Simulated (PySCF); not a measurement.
# Highest orbital energy against ionisation energy along the noble gases

Calculated with PySCF 2.14, no spin-orbit coupling. Each cell gives −ε(HOMO) / ΔSCF in eV; NIST values include spin-orbit coupling, (s) semi-empirical, (t) theoretical.

```json
{"species": "Ne⁺ (aug-cc-pCVTZ-DK, spin-free X2C)", "UHF": "42.079 / 39.239", "LDA": "31.245 / 41.418", "PBE": "31.247 / 41.134", "PBE0": "34.222 / 40.991", "r2SCAN": "32.030 / 41.121", "NIST (lowest levels)": "40.963"}
{"species": "Ar⁺ (aug-cc-pCVTZ-DK, spin-free X2C)", "UHF": "27.616 / 26.352", "LDA": "21.582 / 27.810", "PBE": "21.540 / 27.589", "PBE0": "23.331 / 27.598", "r2SCAN": "21.983 / 27.658", "NIST (lowest levels)": "27.630"}
{"species": "Xe⁺ (aug-cc-pwCVTZ-DK3, spin-free X2C)", "UHF": "20.885 / 20.066", "LDA": "16.768 / 21.388", "PBE": "16.602 / 21.065", "PBE0": "17.936 / 21.111", "r2SCAN": "16.937 / 21.106", "NIST (lowest levels)": "20.975 (s)"}
{"species": "Rn⁺ (aug-cc-pwCVTZ-DK3, spin-free X2C)", "UHF": "19.586 / 18.837", "LDA": "15.818 / 20.177", "PBE": "15.611 / 19.824", "PBE0": "16.862 / 19.864", "r2SCAN": "15.916 / 19.810", "NIST (lowest levels)": "18.99 ± 0.06 (t)"}
```

Task: How far is −ε(HOMO) from ΔSCF on average for each method, and why?

Result: UHF 1.42 eV; LDA -6.34 eV; PBE -6.15 eV; PBE0 -4.30 eV; r2SCAN -5.71 eV. Hartree-Fock orbital energies lack relaxation and so exceed the ΔSCF value; semilocal functionals have convex E(N) from self-interaction, so their HOMO lies far too high; exact exchange moves hybrids part of the way back.
